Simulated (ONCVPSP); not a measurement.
# How hard is this hafnium (Hf) ONCV potential?

* Element: Hf
* Generator: ONCVPSP 4.0.1
* Type: optimised norm-conserving Vanderbilt (ONCV)
* Functional: LDA (Perdew-Wang 92)
* Relativity: non-relativistic
* Frozen core: [Xe] 4f14
* Valence charge: 4
* Reference configuration: 5d2.5 6s1.5
* Partial waves: 6s: rc 2.70 bohr, ncon 5, nbas 9, qcut 2.6 1/bohr, 1 projector; p scattering state at 0.1 Ha: rc 2.65 bohr, ncon 3, nbas 8, qcut 2.9 1/bohr, 1 projector; 5d: rc 3.20 bohr, ncon 4, nbas 9, qcut 5.7 1/bohr, 2 projectors, debl 2 Ha
* Local potential: polynomial inside 1.75 bohr (lpopt 3, dvloc0 -1 Ha)
* Core correction: none

For each optimised wave give the share of its norm inside rc, the residual kinetic energy above qcut (Ha) and the cutoffs (Ha) for errors of 10, 1, 0.1 and 0.01 mHa per electron.

```tsv
wave	norm inside rc	residual KE	10 mHa	1 mHa	0.1 mHa	0.01 mHa
6s	0.201	1.6e-03	1.2	8.0	28.4	32.7
p projector 1	0.193	1.2e-03	1.2	5.1	34.2	72.8
5d	0.790	3.1e-09	7.0	9.2	11.1	12.6
d projector 2	0.226	1.9e-07	8.6	10.8	12.7	14.1
```

The occupied waves need 9.2 Ha and 28 Ha for 1 and 0.1 mHa. Note: ghosts flagged at negative energy: s at -60.7 eV, p at -13.3 eV; no localised positive-energy state flagged. A true bound ghost makes a file unfit for plane-wave use. 2 of 4 tests not solved or not reliable.

Run time: the ONCVPSP run behind this took 4.4 s of wall time on one thread (processor not recorded).
